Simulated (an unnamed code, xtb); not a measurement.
## Two isomers of C6H7B

Structure a: `C=CC1=CBC=C1`, a singlet. Structure b: `C=CB1C=CC=C1`, a singlet. Both are isolated molecules in the gas phase, relaxed with B3LYP-D3(BJ)/def2-SVP; the shapes shown needn't be the lowest conformers.

a (Å):

```xyz
14

C     0.0447    0.4398   -1.7955
C     0.2502    0.0314   -0.5282
C    -0.6560    0.2467    0.5819
C    -0.4642   -0.1559    1.8691
C    -2.6401    1.0465    1.6224
C    -1.9880    0.9787    0.4473
B    -1.7178    0.3128    2.6855
H    -0.8546    0.9844   -2.0924
H     0.7790    0.2387   -2.5793
H     1.1714   -0.5107   -0.2877
H     0.4288   -0.6991    2.1843
H    -1.9365    0.1543    3.8598
H    -3.6116    1.5300    1.7405
H    -2.3337    1.3841   -0.5075
```

b (Å):

```xyz
14

C    -0.5600    0.9251   -1.2136
C    -0.8149    0.1404   -0.1470
C    -2.5461    1.9629    1.1192
C    -3.2314    1.8904    2.2775
C    -2.9960    0.5783    2.9871
C    -2.1538   -0.2200    2.2989
B    -1.7552    0.5852    0.9928
H     0.1052    0.6211   -2.0302
H    -1.0162    1.9164   -1.3088
H    -0.3263   -0.8421   -0.1122
H    -2.5826    2.8316    0.4586
H    -3.8893    2.6604    2.6941
H    -3.4748    0.3477    3.9450
H    -1.8525   -1.2131    2.6388
```

Problem. Which of the two would you expect CCSD(T)/def2-SVP + ΔMP2/def2-TZVPP electronic energies to favour?

Solution. Structure b; the calculation gives E(b) − E(a) = −5.4 kcal/mol.

Level by level:

```csv
level,geometry,E(b) − E(a) (kcal/mol),departure from the last row (kcal/mol),"job, with rough time for the two"
GFN2-xTB,GFN2-xTB,+10.5,+15.9,optimisation
HF/STO-3G,GFN2-xTB,−6.4,−0.9,"single point, 0.58 s"
r2SCAN-D4/def2-SVP,GFN2-xTB,−4.4,+1.1,"single point, 3.6 s"
B3LYP-D3(BJ)/def2-SVP,B3LYP-D3(BJ)/def2-SVP,−4.7,+0.7,"optimisation, 32 s"
HF/def2-SVP,B3LYP-D3(BJ)/def2-SVP,−6.4,−1.0,part of the CCSD(T) run
MP2/def2-SVP,B3LYP-D3(BJ)/def2-SVP,−4.8,+0.6,part of the CCSD(T) run
CCSD(T)/def2-SVP,B3LYP-D3(BJ)/def2-SVP,−5.2,+0.3,single point
CCSD(T)/def2-SVP + ΔMP2/def2-TZVPP,B3LYP-D3(BJ)/def2-SVP,−5.4,,"single point, 47 s"
```

As drawn, b has 1 C–B, 1 C–H in place of 1 C–C, 1 B–H.

GFN2-xTB puts the two in the other order. The largest departure from CCSD(T)/def2-SVP + ΔMP2/def2-TZVPP is that of GFN2-xTB, 15.9 kcal/mol. The last row adds to CCSD(T) the change of the MP2 difference between the two basis sets, here −0.3 kcal/mol.

With thermal terms from frequencies at re-optimised GFN2-xTB minima (ideal gas, soft modes damped towards free rotors, one conformer each, 298.15 K, 1 atm): on the last row, ΔE + ΔZPE = −4.7, ΔH = −4.5, ΔG = −5.1 kcal/mol.

The correlated steps freeze 7 core orbitals. Codes used: unnamed code, xtb 6.7.1; the last row on 2 threads of Intel(R) Xeon(R) 6975P-C (Granite Rapids) on a shared host.
